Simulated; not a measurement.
Computed with an electronic-structure code on PBE0-D4/def2-TZVP structures; ΔE is electronic, products minus reactants. CBS: MP2 limit from def2 TZ/QZ plus the TZ coupled-cluster correction, frozen cores. Double bonds are as drawn, so ΔE can hold a change between cis and trans. DFT in def2-TZVPP. B3LYP here is the variant with VWN-RPA as its local correlation; programs differ in this. HSE06 is defined as in plane-wave codes. Elements past krypton have def2 core potentials. For Nb outer-core shells are correlated without core-valence functions, which leaves a few kJ/mol of doubt a bond. One conformer a species, not always the lowest. Close contacts that the SMILES don't draw, and that count in the energies: N···B 1.97 Å in `B/C=N\BF`; N···B 1.92 Å in `B/C=N\BO`.

`[NH]=[Nb]([OH])([Cl])[Cl]` + `B/C=N\BF` → `[NH]=[Nb]([F])([Cl])[Cl]` + `B/C=N\BO`  (redistribution)

`[NH]=[Nb]([OH])([Cl])[Cl]`:

```xyz
7

N     0.031   -0.370    1.363
Nb    0.188    0.394   -0.181
O    -0.648   -0.713   -1.447
Cl   -0.873    2.431   -0.063
Cl    2.434    0.589   -0.637
H    -0.037   -0.778    2.284
H    -1.094   -1.552   -1.319
```

`B/C=N\BF`:

Cartesian coordinates in Å:
```
B -0.898 -0.684 -0.613
C -0.546 0.781 -0.907
N 0.289 0.756 0.030
B 1.067 0.130 1.010
F 0.735 0.247 2.293
H -0.255 -1.527 -1.163
H -1.743 -0.929 0.192
H -0.726 1.651 -1.537
H 2.077 -0.425 0.697
```

`[NH]=[Nb]([F])([Cl])[Cl]`:

Cartesian coordinates in Å:
```
N 0.281 1.240 0.278
Nb -0.005 -0.416 -0.112
F 1.618 -1.152 -0.638
Cl -0.813 -1.424 1.776
Cl -1.537 -0.456 -1.809
H 0.455 2.208 0.505
```

`B/C=N\BO`:

Cartesian coordinates in Å:
```
B 1.027 -0.769 0.705
C 1.328 0.726 0.565
N 0.213 0.819 -0.003
B -1.042 0.312 -0.400
O -1.252 -0.004 -1.708
H 0.453 -1.127 1.691
H 1.344 -1.516 -0.168
H 1.990 1.569 0.760
H -1.909 0.275 0.428
H -2.153 -0.286 -1.871
```

```
             level  ΔE (kJ/mol)  difference from CCSD(T)/CBS
       LDA (SPW92)        -14.6                         -8.8
            PBE-D4        -14.0                         -8.2
         revPBE-D4        -14.1                         -8.3
         r2SCAN-D4        -11.9                         -6.1
            B97M-V        -11.8                         -6.0
           PBE0-D4        -11.3                         -5.5
          B3LYP-D4         -7.3                         -1.5
        r2SCAN0-D4         -9.6                         -3.8
          HSE06-D4        -11.2                         -5.4
          BHLYP-D4         -4.3                          1.5
      CAM-B3LYP-D4         -8.5                         -2.7
           ωB97X-V        -11.2                         -5.4
            B2PLYP         -7.3                         -1.5
          PBE-QIDH         -8.7                         -2.9
               PBE        -14.7                         -8.9
            revPBE        -14.6                         -8.8
              BLYP        -10.3                         -4.5
            r2SCAN        -12.1                         -6.3
              PBE0        -11.9                         -6.1
             B3LYP         -8.5                         -2.7
           r2SCANh        -11.2                         -5.4
           r2SCAN0         -9.9                         -4.1
             HSE06        -11.9                         -6.1
             BHLYP         -5.6                          0.2
         CAM-B3LYP         -9.3                         -3.5
           LC-ωPBE        -15.9                        -10.1
       HF/def2-SVP         -1.8                          4.0
      MP2/def2-SVP         -9.3                         -3.5
  CCSD(T)/def2-SVP         -8.6                         -2.8
     HF/def2-TZVPP          0.2                          6.0
    MP2/def2-TZVPP         -5.9                         -0.1
SCS-MP2/def2-TZVPP         -5.8                          0.0
   CCSD/def2-TZVPP         -5.1                          0.7
CCSD(T)/def2-TZVPP         -5.7                          0.1
     HF/def2-QZVPP         -0.9                          4.9
    MP2/def2-QZVPP         -6.3                         -0.5
SCS-MP2/def2-QZVPP         -6.3                         -0.5
      HF/CBS(def2)         -1.1                          4.7
     MP2/CBS(def2)         -6.0                         -0.2
    CCSD/CBS(def2)         -5.2                          0.6
       CCSD(T)/CBS         -5.8                            0
```

Largest T1 diagnostic among the species: 0.020.

From BLYP to BHLYP (50 % exact exchange), in def2-TZVPP and without D4, ΔE moves by +4.7 kJ/mol. In def2-TZVPP, CCSD(T) changes the Hartree–Fock value by −5.9 kJ/mol (the triples alone add −0.6 kJ/mol) and MP2 changes it by −6.1 kJ/mol.

CCSD(T)/CBS has its own doubt, a few kJ/mol and more with outer-core shells, so smaller differences from it don't rank the levels.

Wall times of runs on species here (6 to 10 atoms): revPBE-D4/def2-TZVPP single point (4 runs), 1.4 to 2.6 s each; LC-wPBE/def2-TZVPP single point (3 runs), 2.7 to 3.3 s each; B3LYP-D4/def2-TZVPP single point (4 runs), 3.1 to 6 s each; r2SCAN-D4/def2-TZVPP single point (4 runs), 3 to 6.5 s each; MP2/def2-QZVPP single point (4 runs), 10 to 29 s each; CCSD(T)/def2-TZVPP single point (4 runs), 84 s to 3.8 min each. They ran on 2 to 4 threads of various AMD EPYC, Arm Neoverse and Intel Xeon processors. The hosts were shared, so the times are rough. The program was a development build.
